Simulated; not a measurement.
An input meant for ZnMeEt (C3H8Zn) (charge 0, singlet; atoms displaced at random, 0.15 Å in each coordinate).

```yaml
crystal:
  periodic: [false, false, false]
  atoms:
    - {symbol: Zn, position_ang: [-0.350266, -0.429233, 0.757259]}
    - {symbol: C, position_ang: [-0.284318, -0.512875, 2.555282]}
    - {symbol: H, position_ang: [-0.720619, 0.523010, 3.001481]}
    - {symbol: H, position_ang: [0.557552, -0.627138, 2.882305]}
    - {symbol: H, position_ang: [-0.808587, -1.226480, 2.829525]}
    - {symbol: C, position_ang: [-0.308749, -0.330935, -1.303376]}
    - {symbol: C, position_ang: [0.584592, 0.828575, -2.058020]}
    - {symbol: H, position_ang: [-1.150481, -0.370141, -1.516638]}
    - {symbol: H, position_ang: [0.111614, -1.541644, -1.624474]}
    - {symbol: H, position_ang: [0.535538, 0.878489, -2.786484]}
    - {symbol: H, position_ang: [0.474742, 1.846741, -1.819133]}
    - {symbol: H, position_ang: [1.661075, 0.733016, -1.648007]}
basis:
  gaussian: {orbitals: def2-mTZVPP}
hamiltonian: {xc: {name: PBE1PBE}}
scf: {omitted_lower_state_checks: [starts]}
output: {forces: true}
```

```sh
$ dft run in.yaml --threads 4 --pin off --events-out ev --progress --plain --max-ram 3916MiB
```

Output, abridged:

```
Error: YAML parse error: error: line 18 column 19: hamiltonian.xc: no functional is named "PBE1PBE"; the names, which are not case-sensitive, are SVWN5, SPW92, PBE, PBE0, PBEsol, revPBE, revPBE0, RPBE, rPW86-PBE, HSE06, wPBEh, LC-wPBE, HISS, HF, BLYP, B3LYP, B3LYP5, BHLYP, CAM-B3LYP, r2SCAN, r2SCANh, r2SCAN0, r2SCAN50, B97, wB97, wB97X, wB97X-V, B97M-V, wB97M-V, B2PLYP, B2GP-PLYP, PBE0-DH, PBE-QIDH
16 | basis:
17 |   gaussian: {orbitals: def2-mTZVPP}
18 | hamiltonian: {xc: {name: PBE1PBE}}
19 | scf: {omitted_lower_state_checks: [starts]}
20 | output: {forces: true}
```

**Question.** What is wrong with this run?

**Answer.** The method's name isn't one that the program takes here. The program refused the input.

Time and hardware: the calculation behind this (12 atoms in its input) lasted 0.05 s of wall time on 4 threads of Arm Neoverse V1. The host was shared, so the time is rough. The program was a development build.
